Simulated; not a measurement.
All-electron atom: Md V in [Rn] 5f10 6d1 (not the ground configuration).

Method: scalar-relativistic Kohn-Sham, PBE, spin-polarised, spherical densities, finite nucleus; open shells are filled with parallel spins first (spin-orbit coupling, left out, can overturn this in heavy ions); Fermi nuclear charge, rms radius 5.89 fm (estimated from 0.836 A^(1/3) + 0.57 fm); computed with a radial shooting solver on a logarithmic mesh with Libxc functionals.

Energy parts (eV):
| part | energy |
|---|---|
| total | -968846.63 |
| kinetic | 1190413.02 |
| electron-nucleus | -2494602.12 |
| Hartree | 350548.27 |
| exchange-correlation | -15205.80 |

Orbitals (lengths in bohr, moments of r in powers of bohr; <r^-3> diverges for s and p1/2):
| orbital | occ. | eigenvalue (eV) | <r^-3> |
|---|---|---|---|
| 1s up | 1 | -146265.6 | - |
| 1s down | 1 | -146265.6 | - |
| 2s up | 1 | -28426.19 | - |
| 2s down | 1 | -28426.14 | - |
| 2p up | 3 | -22753.74 | 71450 |
| 2p down | 3 | -22753.69 | 71450 |
| 3s up | 1 | -7426.115 | - |
| 3s down | 1 | -7425.436 | - |
| 3p up | 3 | -5884.143 | 17990 |
| 3p down | 3 | -5883.415 | 17990 |
| 3d up | 5 | -4734.152 | 1817 |
| 3d down | 5 | -4733.563 | 1817 |
| 4s up | 1 | -2030.641 | - |
| 4s down | 1 | -2030.200 | - |
| 4p up | 3 | -1528.842 | 4969 |
| 4p down | 3 | -1528.479 | 4968 |
| 4d up | 5 | -1090.625 | 465.7 |
| 4d down | 5 | -1090.211 | 465.6 |
| 4f up | 7 | -650.5224 | 107.7 |
| 4f down | 7 | -649.8658 | 107.7 |
| 5s up | 1 | -511.6414 | - |
| 5s down | 1 | -509.6218 | - |
| 5p up | 3 | -350.0883 | 1297 |
| 5p down | 3 | -347.5671 | 1304 |
| 5d up | 5 | -198.7286 | 103.3 |
| 5d down | 5 | -195.8879 | 103.8 |
| 5f up | 7 | -59.3293 | 14.21 |
| 5f down | 3 | -56.4774 | 14.14 |
| 6s up | 1 | -113.1225 | - |
| 6s down | 1 | -110.5918 | - |
| 6p up | 3 | -72.6919 | 228.7 |
| 6p down | 3 | -70.5909 | 224.4 |
| 6d up | 1 | -38.0003 | 11.39 |
| 6d down | 0 | -36.4685 | 10.97 |
| 6f up | 0 | -16.9787 | 0.7543 |
| 7s up | 0 | -36.3343 | - |
| 7s down | 0 | -35.1504 | - |
| 7p up | 0 | -26.8062 | 45.93 |

The highest occupied level is 6d up at -38.000 eV. The electron density at the nucleus is 1.496e+07 e/bohr^3 (large components only).

Time and hardware: the calculation behind this took 0.4 s (wall time) on one thread (processor not recorded).
